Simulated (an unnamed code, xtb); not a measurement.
One start, two levels: Cl2H4OSi2 (intended: SMILES [SiH3]O[SiH](Cl)Cl), flat 2D drawing with 0.05 A of noise.

```xyz
9

Si    -0.0707     1.1640    -1.2164
O      0.9565    -0.1667    -0.2660
Si     0.1685    -1.2091     1.1470
Cl    -1.4706    -0.2903     0.8794
Cl     1.8072    -2.2197     1.3385
H      1.1276     1.5841    -1.9699
H     -1.1630     0.9000    -0.2278
H     -0.8291     2.2959    -1.8466
H     -0.5264    -2.0582     2.1619
```
Charge 0, spin multiplicity 1.

With GFN2-xTB in xtb the first stationary point (minimum) lies 152.4 kcal/mol below the start; the intended bonds are there; point group C1.

### Question
What does B3LYP (VWN5)/def2-TZVP, restricted as run in the unnamed code give from the same start?

### Answer
The same connectivity: the first stationary point (minimum) lies 208.7 kcal/mol below the start; the intended bonds are there; point group Cs.
Distances (Å): Si1–O2 1.651, Si1–H6 1.479, Si1–H7 1.479, Si1–H8 1.477, O2–Si3 1.609, Si3–Cl4 2.054, Si3–Cl5 2.054, Si3–H9 1.464; angles (°): O2–Si1–H6 109.5, O2–Si1–H7 109.5, O2–Si1–H8 107.4, H6–Si1–H7 110.0, H6–Si1–H8 110.2, H7–Si1–H8 110.2, Si1–O2–Si3 154.3, O2–Si3–Cl4 110.2, O2–Si3–Cl5 110.2, O2–Si3–H9 109.9, Cl4–Si3–Cl5 108.7, Cl4–Si3–H9 108.9, Cl5–Si3–H9 108.9.  Bonds are judged by distance (1.2 times the sum of covalent radii, 1.32 for bridging hydrogen, 1.5 where pieces are held stiffly; atoms across a flat four-ring of two O, N, S or halogen bridges, and doubly bridged s-block atoms, are not joined).
